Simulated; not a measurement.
Reactions of `[SiH3][GeH2][SiH2][GeH2][SiH3]`.

Isolated molecules relaxed with PBE0-D4/def2-TZVP; ΔE leaves out vibrations. CCSD(T)/CBS adds triple-zeta CCSD(T) − MP2 to the extrapolated MP2 energy (def2 sets, frozen cores). This one scheme is used for every species. For Ga, Ge outer-core shells are correlated without core-valence functions, which leaves a few kJ/mol of doubt a bond. Scalar relativity is left out up to krypton. One conformer a species, not always the lowest.

(1) Order these by ΔE at CCSD(T)/CBS, lowest first. (Estimate.)
A. `[SiH3][GeH2][SiH2][GeH2][SiH3]` + H–F → `[F][GeH2][SiH3]` + `[SiH3][GeH2][SiH3]`
B. `[SiH3][GeH2][SiH2][GeH2][SiH3]` + `CCF` → `F[SiH2][GeH2][SiH3]` + `C[CH2][GeH2][SiH3]`
C. `[SiH3][GeH2][SiH2][GeH2][SiH3]` + `BC` → `B[CH2][GeH2][SiH3]` + `[SiH3][GeH2][SiH3]`
D. `[SiH3][GeH2][SiH2][GeH2][SiH3]` + CH₃NH₂ → `C[NH][GeH2][SiH3]` + `[SiH3][GeH2][SiH3]`
E. `[SiH3][GeH2][SiH2][GeH2][SiH3]` + `[F][GaH2]` → `[SiH3][GeH2][GaH2]` + `F[SiH2][GeH2][SiH3]`
F. `[SiH3][GeH2][SiH2][GeH2][SiH3]` + H₂ → `[SiH3][GeH2][SiH3]` + `[SiH3][GeH3]`
G. `[SiH3][GeH2][SiH2][GeH2][SiH3]` + `O[SiH3]` → `[SiH3][O][GeH2][SiH3]` + `[SiH3][GeH2][SiH3]`

Largest T1 diagnostic: 0.014, for `[F][GaH2]`.

Results:

(1) B (-146.9 kJ/mol), E (-34.2 kJ/mol), A (-9.4 kJ/mol), G (+1.6 kJ/mol), F (+14.6 kJ/mol), C (+26.6 kJ/mol), D (+38.9 kJ/mol).

Wall-clock times of runs on species here: PBE0-D4/def2-TZVP vibrational analysis (11 runs), 0.15 s to 2.2 min each. They ran on 2 to 4 threads of AMD EPYC 7R13 (where recorded), plus one NVIDIA H100 GPU for one of the runs. Some shared hosts and GPUs; development build.
